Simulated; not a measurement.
The same path of ClHS$_{2}$Si (5 atoms, charge 0, multiplicity 1) was run twice with different band settings. Lost on the way: Si2–H5. Made: S3–H5.

Level of theory: RKS B3LYP-D4/def2-SVP.

Relaxed end points:

```xyz
5
Properties=species:S:1:pos:R:3
Cl 1.355 -0.133 1.692
Si 0.012 0.258 0.186
S -1.250 -1.288 -0.493
S 0.411 -0.455 -1.758
H -0.528 1.618 0.374
```

```xyz
5
Properties=species:S:1:pos:R:3
Cl 1.680 -0.905 1.706
Si 1.004 0.696 0.481
S -1.263 -0.272 -0.145
S 0.416 -0.391 -1.432
H -1.837 0.873 -0.611
```

Common settings: spring 5.0 eV/Å²; optimiser quadratic models (default); start path through a guess of the saddle point; force threshold 0.05 eV/Å; end points relaxed.

| run | movable images | climbing image | iteration limit |
| --- | --- | --- | --- |
| 1 | 9 | yes | 53 |
| 2 | 3 | no | 60 |

Task: What does each run give, and how far can it be trusted?

Result: Run 1: converged after 7 iterations, highest image 1.723 eV above the first end. A vibrational analysis at the climbing image gives one clearly imaginary mode, 787i cm⁻¹: a first-order saddle point.
Run 2: converged after 7 iterations, highest image 1.644 eV above the first end. No image climbed, so the highest image needn't sit at the top of the path. So few images can step over the top or miss a turn of the path.
The orbitals stay closed-shell, which can raise the energy where a bond breaks towards radicals; this wasn't checked here.

Wall-clock times: B3LYP-D4/def2-SVP relaxation (2 runs, 5 atoms), 11 to 23 s each; B3LYP-D4/def2-SVP vibrational analysis, 45 s; B3LYP-D4/def2-SVP path search (2 runs, 5 atoms), 55 s to 2.6 min each. They ran on one thread of Arm Neoverse V2. The times give a sense of scale, and aren't a controlled comparison. The hosts were shared, and the program was a development build.
